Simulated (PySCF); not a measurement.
# 17O chemical shifts

How the numbers were obtained: GIAO PBE0/pcSseg-1 shieldings, coordinates at the GFN2-xTB level, in PySCF (a single conformation, rapidly exchanging positions averaged, relativity neglected, in vacuum).

Shieldings were converted by a linear fit to measured shifts: 17O (scatter 10.7 ppm rms, 12.2 ppm with the 3 outliers that the fit left out vs liquid water, solution or neat liquid). Occasional misses reach two or three times the rms, and more in compound classes unlike the fitted ones.

Problem. Give the 17O shifts of `C[C@@H](F)[Si@@H](C=O)O[SiH3]`, `CC/C=C\[SiH2]COC`, `CCC(CC)C(=O)[SiH3]`, `F[SiH2][C@@H]1C[C@@H](O[SiH3])O1`, `F/C=C\O[SiH2]OC[SiH3]`.

Solution. 
```csv
compound,environment,δ (ppm)
[CH3:1][C@@H:2]([F:3])[Si@@H:4]([CH:5]=[O:6])[O:7][SiH3:8],O6: carbonyl oxygen,809.2
[CH3:1][C@@H:2]([F:3])[Si@@H:4]([CH:5]=[O:6])[O:7][SiH3:8],O7: oxygen bonded to 2 Si,-36.7
CC/C=C\[SiH2]COC,ether oxygen,-33.2
CCC(CC)C(=O)[SiH3],carbonyl oxygen,759.1
[F:1][SiH2:2][C@@H:3]1[CH2:4][C@@H:5]([O:6][SiH3:7])[O:8]1,"O6: oxygen bonded to C, Si",41.7
[F:1][SiH2:2][C@@H:3]1[CH2:4][C@@H:5]([O:6][SiH3:7])[O:8]1,O8: ether oxygen,26.3
[F:1]/[CH:2]=[CH:3]\[O:4][SiH2:5][O:6][CH2:7][SiH3:8],"O4: oxygen bonded to C, Si",46.6
[F:1]/[CH:2]=[CH:3]\[O:4][SiH2:5][O:6][CH2:7][SiH3:8],"O6: oxygen bonded to C, Si",-26.9
```

Cost: 5 timed runs behind this (PBE0/pcSseg-1 NMR shielding; inputs of 17 to 22 atoms) needed 33 to 72 s of wall time each (median 48 s), on one thread of various Arm Neoverse processors. The hosts were shared with other jobs, which can slow a run.
